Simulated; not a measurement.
Fm, configuration [Rn] 5f12 7s1 6f1 (not the ground configuration).

All-electron calculation, Dirac Kohn-Sham, PBE, spin-unpolarised, spherical densities, finite nucleus; open shells fill j = l - 1/2 first; Fermi nuclear charge, rms radius 5.89 fm (estimated from 0.836 A^(1/3) + 0.57 fm). Program: a radial shooting solver on a logarithmic mesh with Libxc functionals.

Energy parts (Ry):
part                        energy
total                  -69762.0079
kinetic                 89781.6006
electron-nucleus      -184108.2133
Hartree                 25686.1920
exchange-correlation    -1121.5872

Orbitals (lengths in bohr, moments of r in powers of bohr; <r^-3> diverges for s and p1/2):
orbital  occ.  eigenvalue (Ry)    <r^-3>      <r>  small-component weight
1s1/2       2        -10447.21         -  0.01201                1.55e-01
2s1/2       2        -2016.089         -  0.04948                3.72e-02
2p1/2       2        -1952.886         -  0.03950                3.75e-02
2p3/2       4        -1523.200     48060  0.05089                3.05e-02
3s1/2       2        -522.2383         -   0.1294                1.29e-02
3p1/2       2        -492.6173         -   0.1208                1.29e-02
3p3/2       4        -391.4710     12370   0.1412                1.08e-02
3d3/2       4        -344.7640      2221   0.1211                1.07e-02
3d5/2       6        -325.3277      1620   0.1270                1.03e-02
4s1/2       2        -139.4043         -   0.2792                4.85e-03
4p1/2       2        -125.5608         -   0.2760                4.75e-03
4p3/2       4        -98.10496      3419   0.3147                3.95e-03
4d3/2       4        -76.22285     586.6   0.3084                3.74e-03
4d5/2       6        -71.34770     414.9   0.3195                3.55e-03
4f5/2       6        -42.51283     107.6   0.3022                3.21e-03
4f7/2       8        -41.15886     99.50   0.3075                3.13e-03
5s1/2       2        -32.20285         -   0.5677                1.68e-03
5p1/2       2        -26.47158         -   0.5844                1.58e-03
5p3/2       4        -19.36789     878.6   0.6659                1.28e-03
5d3/2       4        -10.97175     129.2   0.7283                1.06e-03
5d5/2       6         -9.92178     89.48   0.7562                9.90e-04
6s1/2       2         -4.73592         -    1.257                4.02e-04
6p1/2       2         -3.03852         -    1.403                3.20e-04
6p3/2       4         -1.96509     120.9    1.690                2.17e-04
5f5/2       6         -0.80026     12.11    1.100                5.20e-04
5f7/2       6         -0.65652     10.72    1.146                4.89e-04
7s1/2       1         -0.57330         -    3.512                4.67e-05
6f5/2       1         -0.03162  0.001464    17.00                9.58e-07
6f7/2       0         -0.03160  0.001760    17.01                9.72e-07

The highest occupied level is 6f5/2 at -0.430 eV. The electron density at the nucleus is 1.218e+07 e/bohr^3.

Timing: the run behind this needed 0.33 s of wall time on one thread (processor not recorded).
